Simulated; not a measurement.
`C[CH2][Sn][F]` + CH₃SH → `C[S][Sn][F]` + `CC` at 298.15 K and 1 bar (ligand exchange at the Sn–C bond).

Gas-phase electronic energies from the program, PBE0-D4/def2-TZVP geometries. CCSD(T)/CBS adds triple-zeta CCSD(T) − MP2 to the extrapolated MP2 energy (def2 sets, frozen cores). This one scheme is used for every species. def2 core potentials past Kr. For Sn outer-core shells are correlated without core-valence functions, which leaves a few kJ/mol of doubt a bond. One conformer a species, not always the lowest.

| species | CCSD(T)/CBS energy (Eh) | H − E (kJ/mol) | S (J/(mol·K)) |
| --- | --- | --- | --- |
| `C[CH2][Sn][F]` | -392.96747 | 190.6 | 345.7 |
| CH₃SH | -438.22835 | 133.0 | 253.2 |
| `C[S][Sn][F]` | -751.53065 | 125.6 | 344.1 |
| `CC` | -79.71954 | 207.7 | 227.7 |

H − E and S are ideal-gas, rigid-rotor, harmonic terms from PBE0-D4/def2-TZVP, for one conformer and one mirror image of each species. 1 Eh = 2625.50 kJ/mol, R = 8.31446 J/(mol·K).

Question: By hand: ΔE, ΔH, ΔS and ΔG.

Answer: ΔE = (-751.53065) + (-79.71954) − (-392.96747) − (-438.22835) = -0.05437 Eh = -142.7 kJ/mol. Δ(H − E) = 125.6 + 207.7 − 190.6 − 133.0 = 9.7, so ΔH = -133.0 kJ/mol. ΔS = 344.1 + 227.7 − 345.7 − 253.2 = -27.1 J/(mol·K). ΔG = -133.0 − 298.15 × (-27.1)/1000 = -124.9 kJ/mol.

Question: By hand: the equilibrium constant, and the temperature at which ΔG would vanish if ΔH and ΔS stayed fixed.

Answer: log₁₀ K = −ΔG/(RT ln 10) = 21.9. ΔG = 0 at ΔH/ΔS = 4908 K, far beyond where these terms or the molecules hold.

ΔH outweighs TΔS. A doubt of 5 kJ/mol in ΔE shifts log₁₀ K by 0.9 here. Other conformers and mirror images would add mixing entropy, several J/(mol·K) or more a flexible species. Modes under 60 cm⁻¹, often nearly free rotors, make the harmonic entropy too high. These are equilibria of isolated gas molecules and say nothing of rates. Largest T1 diagnostic: 0.016 (customary marks: 0.02 for closed shells, 0.045 for open ones).

Wall times of runs on species here (6 to 9 atoms): PBE0-D4/def2-TZVP relaxation (4 runs), 2.7 to 45 s each; PBE0-D4/def2-TZVP vibrational analysis (4 runs), 7.5 s to 2.3 min each. They ran on 2 to 4 threads of Arm Neoverse V1 or Intel Xeon 6975P-C (where recorded). Some hosts were shared with other jobs. The program was a development build.
